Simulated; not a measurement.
Gas-phase electronic energies from the program, PBE0-D4/def2-TZVP geometries. CCSD(T)/CBS adds triple-zeta CCSD(T) − MP2 to the extrapolated MP2 energy (def2 sets, frozen cores). This one scheme is used for every species. DFT in def2-TZVPP. def2 core potentials past Kr. For Te outer-core shells are correlated without core-valence functions, which leaves a few kJ/mol of doubt a bond. One conformer a species, not always the lowest.

Consider the formal exchange of groups at a C–Te bond: `N=C[Te][SiH3]` + `C[SiH3]` → `C[SiH2]C=N` + `[SiH3][TeH]`.

```csv
level,ΔE (kJ/mol)
ωB97M-V,-15.3
CCSD/def2-TZVPP,-15.1
```

Q: What does CCSD(T)/CBS give? (Best estimate.)

A: the program gave: -8.0 kJ/mol. The listed levels differ from it by -7.3, -7.1 kJ/mol.

Largest T1 diagnostic among the species: 0.014.

The D4 term adds +4.5 kJ/mol with B3LYP and +2.2 kJ/mol with PBE0; it sums over pairs of atoms, weighted by their polarisabilities, and B3LYP, whose exchange is more repulsive, gets the larger term. From PBE to PBE0 (25 % exact exchange), in def2-TZVPP and without D4, ΔE moves by −9.5 kJ/mol. In def2-TZVPP, CCSD(T) changes the Hartree–Fock value by +18.3 kJ/mol (the triples alone add +5.6 kJ/mol) and MP2 changes it by +25.0 kJ/mol.

B3LYP here is the variant with VWN-RPA as its local correlation; programs differ in this.

CCSD(T)/CBS has its own doubt, a few kJ/mol and more with outer-core shells, so smaller differences from it don't rank the levels.

Wall-clock times of runs on species here (6 to 11 atoms): PBE0-D4/def2-TZVPP single point (4 runs), 0.7 to 3.8 s each; wB97M-V/def2-TZVPP single point (4 runs), 2.7 to 16 s each; PBE0-D4/def2-TZVP relaxation (4 runs), 2.9 to 52 s each; CCSD(T)/def2-TZVPP single point (4 runs), 3.9 s to 7.7 min each. They ran on 2 to 4 threads of Arm Neoverse V1 or Arm Neoverse V2 (where recorded). Some hosts were shared, and the program was a development build.
